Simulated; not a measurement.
Results of a calculation; reference values are marked as such.
Initial-state core-level shifts of neutral copernicium when its valence configuration changes from [Rn] 5f14 6d10 7s2. Level of theory: Dirac Kohn-Sham, PBEsol, spin-unpolarised, spherical densities, finite nucleus; open shells fill j = l - 1/2 first; Fermi nuclear charge, rms radius 6.07 fm (estimated from 0.836 A^(1/3) + 0.57 fm) (a radial shooting solver on a logarithmic mesh with Libxc functionals). Shifts are changes of the shell-averaged eigenvalues in eV (positive: less bound); the change of the density at the nucleus, which sets a Mossbauer isomer shift, is in e/bohr^3, on a base of 3.493e+07.

\begin{tabular}{lrrrrr}
valence & 2s & 4s & 4p & 5p & density at nucleus \\ \hline
5f13 6d10 7s2 7p1 & -11.881 & -12.514 & -12.427 & -11.293 & +1594 \\
5f14 6d10 7s1 7p1 & -1.314 & -1.330 & -1.330 & -1.329 & -1425 \\
5f13 6d9.5 7s2 7p1.5 & -13.445 & -14.073 & -13.986 & -12.839 & +1888 \\
5f14 6d9 7s2 7p1 & -3.003 & -3.002 & -3.001 & -2.987 & +509 \\
5f14 6d9.5 7s2 7p0.5 & -1.502 & -1.503 & -1.502 & -1.496 & +245 \\
5f13.5 6d10 7s2 7p0.5 & -5.887 & -6.204 & -6.162 & -5.610 & +780 \\
5f14 6d10 7p2 & -2.517 & -2.548 & -2.549 & -2.548 & -2925 \\
\end{tabular}

Run times: 8 timed runs behind this took 0.23 to 0.24 s of wall time each (median 0.24 s), on one thread (processor not recorded).
